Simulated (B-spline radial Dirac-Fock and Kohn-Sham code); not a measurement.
# How the binding energies of Es²⁺ add up

System: Es²⁺, [Rn] 5f11, inside a Watson sphere of charge -2 and radius 3 Å (a model of the Madelung potential; inside it an electron's potential energy is raised by 9.6 eV); nuclear rms radius 5.8505 fm (A = 252).

These are calculated numbers from a radial finite-basis atomic code; the model is relaxed Dirac-Fock hole states (ΔSCF) with Breit and QED corrections and a finite nucleus. Correlation and solid-state effects are left out. Energies are counted from the vacuum level. Subshells whose hole state is unreliable or did not converge are left out.

All terms are in eV, carry their sign (relaxation lowers the binding energy) and add up to the binding energy; ⟨r⟩ is the mean radius of the orbital in the initial state.

```tsv
subshell	−ε (Koopmans)	relaxation	Breit	self-energy	vacuum polarisation	binding energy	⟨r⟩ (bohr)
K	139472.9	-114.01	-622.25	-463.38	129.66	138402.9	0.012
L1	27010.0	-69.14	-80.40	-79.91	21.86	26802.4	0.050
L2	26090.2	-75.54	-133.29	-10.19	3.38	25874.6	0.040
L3	20535.6	-67.84	-66.64	-7.48	-0.61	20393.0	0.052
M1	7069.5	-40.71	-16.46	-18.80	5.19	6998.7	0.131
M2	6649.0	-42.53	-27.61	-2.93	0.90	6576.8	0.123
M3	5332.9	-38.25	-12.90	-2.07	-0.19	5279.5	0.143
M4	4682.5	-42.27	-11.87	1.08	-0.22	4629.2	0.123
M5	4429.4	-40.92	-7.89	0.46	-0.20	4380.9	0.129
N1	1927.2	-20.70	-3.98	-5.16	1.43	1898.8	0.284
N2	1731.8	-20.96	-6.78	-0.72	0.24	1703.6	0.281
N3	1372.1	-18.68	-2.70	-0.50	-0.06	1350.1	0.318
N4	1064.4	-19.13	-2.14	0.32	-0.07	1043.3	0.312
N5	999.7	-18.49	-1.15	0.16	-0.06	980.2	0.323
O1	460.4	-9.46	-0.96	-1.36	0.38	449.1	0.583
O2	378.4	-9.10	-1.58	-0.16	0.06	367.6	0.602
O3	287.0	-7.66	-0.53	-0.10	-0.02	278.7	0.679
O4	164.5	-6.68	-0.31	0.08	-0.02	157.6	0.747
O5	150.5	-6.23	-0.10	0.05	-0.02	144.2	0.775
O6,7	16.26	-3.38	0.10	0.04	-0.01	13.00	1.145
P1	73.94	-1.94	-0.18	-0.28	0.08	71.61	1.302
P2	47.35	-1.62	-0.26	-0.03	0.01	45.46	1.435
P3	31.95	-0.98	-0.07	-0.01	0.00	30.90	1.697
```

For the deepest level, K (1s), the Breit terms make up -0.450 % of the binding energy, QED -0.241 % and orbital relaxation -0.082 %.
